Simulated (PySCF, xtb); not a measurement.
Si(F)(H)2(NHMe) (CH6FNSi), SMILES [SiH2](F)NC.

Coordinates come from a PBE0-D3(BJ)/def2-SVP optimisation. Other conformers were not sampled.

Method: C-PCM-PBE0/def2-SVP in PySCF 2.14.0.

The values are the electrostatic part of the solvation free energy, E(continuum) − E(gas) at the gas-phase geometry, in a cavity of scaled van der Waals radii (PySCF's table); cavitation and dispersion terms are not included. In vacuum the orbital gap is 8.54 eV. The dipole moment in vacuum is 2.20 D.

Task: Estimate the values in water (ε = 78.36), ethanol (ε = 24.85), tetrahydrofuran (ε = 7.43). (The exact figures need the calculation; the answer reports its results.)

Result: 
| solvent | ε | ΔG(elec) (kcal/mol) | dipole (D) | gap (eV) |
|---|---|---|---|---|
| water | 78.36 | -3.3 | 2.61 | 8.57 |
| ethanol | 24.85 | -3.2 | 2.59 | 8.57 |
| tetrahydrofuran | 7.43 | -2.9 | 2.55 | 8.57 |

For comparison, GFN2-xTB/ALPB(water) (xtb, at the GFN2-xTB geometry, all terms of that model) gives -1.0 kcal/mol.
